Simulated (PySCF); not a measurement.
Work out the structure from these simulated measurements.

Formula: CH8BPSi.

- Polarisability: 84.0 au [CAM-B3LYP/def2-SVPD]
- 13C NMR: chemical shifts (computed TMS as zero) by class: 20.9 (1 C) ppm [GIAO KT3/pcSseg-2]
- Rotational structure: rotational constants A, B, C: 10.138, 1.755, 1.634 GHz [PBE0-D3(BJ)/def2-SVP]
- NMR, other nuclei: isotropic shieldings of nuclei other than C and H, by class: 17 (1 B), 428 (1 Si), 491 (1 P) ppm [GIAO KT3/pcSseg-2]
- Dipole: 1.24 D [CAM-B3LYP/def2-SVPD]
- UV, first state: lowest singlet excitation: 4.96 eV (250 nm, f = 0.108) [TDDFT CAM-B3LYP/def2-SVPD]

Electronic properties: PySCF, gas phase, density fitting. Levels stand in brackets. The structure is a single PBE0-D3(BJ)/def2-SVP conformer in the gas phase; no vibrational or solvent corrections. NMR values are class means; diastereotopic atoms form classes of their own.

Question: What is the compound? Reason from the data.

Answer: Numbering: `[SiH3:1][CH2:2][BH:3][PH2:4]`. The one carbon: sp3 carbon bound to silicon [C2] (20.9 ppm). The other shieldings belong to: 17 ppm, three-coordinate boron [B3]; 428 ppm, SiH3 silicon [Si1]; 491 ppm, three-coordinate phosphorus [P4]. S1 is mainly HOMO→LUMO (weight 0.89); the largest Löwdin shares of the orbital it empties are 0.61 on the three-coordinate phosphorus, 0.16 on the three-coordinate boron and 0.06 on each of 2 atoms of one kind (P–H hydrogen), of the orbital it fills 0.40 on the three-coordinate boron, 0.19 on the three-coordinate phosphorus, 0.12 on the sp3 carbon bound to silicon and 0.09 on the SiH3 silicon. The optimised geometry has point group C1 and is an asymmetric top. Structure: `B(P)C[SiH3]`. Computed isomers that give other values at the same levels: `BP[SiH2]C` (rotational constant A: 10.799 GHz; this holds for the one conformer computed); `CBP[SiH3]` (static isotropic polarisability: 86.0 au). The assignments are read from this structure; whether some other isomer fits the data as well wasn't checked.

Conformer computed: `[SiH3:1][CH2:2][BH:3][PH2:4]`: Si1–C2–B3–P4 86°, H–P4–B3–C2 146°, H–P4–B3–C2 44°.

Wall time of the runs with 12 atoms in the input: PBE0-D3(BJ)/def2-SVP geometry optimisation (2 runs), 20 to 56 s each; KT3/pcSseg-2 NMR shielding, 44 s; TDDFT CAM-B3LYP/def2-SVPD (2 runs), 43 to 52 s each. They ran on one thread (processor not recorded). This isn't a like-for-like benchmark.
